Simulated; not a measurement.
CH$_{3}$F$_{3}$Hf (`[CH3][Hf]([F])([F])[F]`). Total charge 0; spin multiplicity 1. Hf: def2 effective core potential. All single points use the PBE0-D4/def2-TZVP geometry.

```xyz
8

C    -0.844    0.631    0.463
Hf    0.770   -0.576   -0.422
F     0.609   -0.379   -2.307
F     2.399    0.141    0.248
F     0.473   -2.365    0.150
H    -1.828    0.289    0.124
H    -0.748    1.687    0.187
H    -0.831    0.572    1.557
```

(1) What is the dipole moment at ωB97M-V/def2-TZVPP? (Best estimate.)

(2) And with PBE, r2SCAN, B3LYP? (Best estimate.)

(3) Give the Mulliken charges with ωB97M-V, PBE, r2SCAN in def2-TZVPP. (Estimate.)

Results:

(1) The calculation gave: 0.87 D, with components (-0.64, 0.48, 0.35) D in this frame, pointing from negative to positive charge.

(2) The program gave: PBE 0.99 D, r2SCAN 1.00 D, B3LYP 1.02 D.

(3) The calculation gave: 
| atom | ωB97M-V | PBE | r2SCAN |
| --- | --- | --- | --- |
| C1 | -0.54 | -0.45 | -0.44 |
| Hf2 | 1.16 | 1.00 | 1.20 |
| F3 | -0.33 | -0.29 | -0.34 |
| F4 | -0.33 | -0.29 | -0.34 |
| F5 | -0.33 | -0.29 | -0.34 |
| H6 | 0.13 | 0.11 | 0.09 |
| H7 | 0.13 | 0.11 | 0.09 |
| H8 | 0.13 | 0.11 | 0.09 |

B3LYP here is the variant with VWN-RPA as its local correlation; programs differ in this.

Wall times of runs on this molecule (8 atoms): PBE0-D4/def2-TZVPP single point, 1.9 s; B97M-V/def2-TZVPP single point, 7 s; wB97M-V/def2-TZVPP single point, 8.5 s; PBE0-D4/def2-TZVP relaxation, 16 s; PBE0-D4/def2-TZVP vibrational analysis, 71 s. They ran on 4 threads of Arm Neoverse V2. The hosts were shared, and the program was a development build.
